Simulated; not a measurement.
Coulomb parameter of the 4f shell of the promethium ion Pm3+ in the model configuration [Xe] 4f2 6p2, as a second difference U = [E(n + 0.25) + E(n - 0.25) - 2 E(n)] / (0.25)^2 with all orbitals relaxed. "Bare": the charge of the atom changes with n. "Screened": the 6p shell takes up the change at fixed total charge, which measures U(4f,4f) + U(6p,6p) - 2 U(4f,6p). Calculated with a radial shooting solver on a logarithmic mesh with Libxc functionals: scalar-relativistic Kohn-Sham, PBE, spin-unpolarised, spherical densities, finite nucleus; Fermi nuclear charge, rms radius 4.962 fm. Estimate both.

Answer. U(bare) = 20.653 eV, U(screened by 6p) = 10.538 eV, against the Slater integral F0(4f,4f) = 30.172 eV with frozen orbitals.

Cost: 5 timed runs behind this took 0.15 to 0.18 s of wall time each (median 0.15 s), on one thread (processor not recorded).
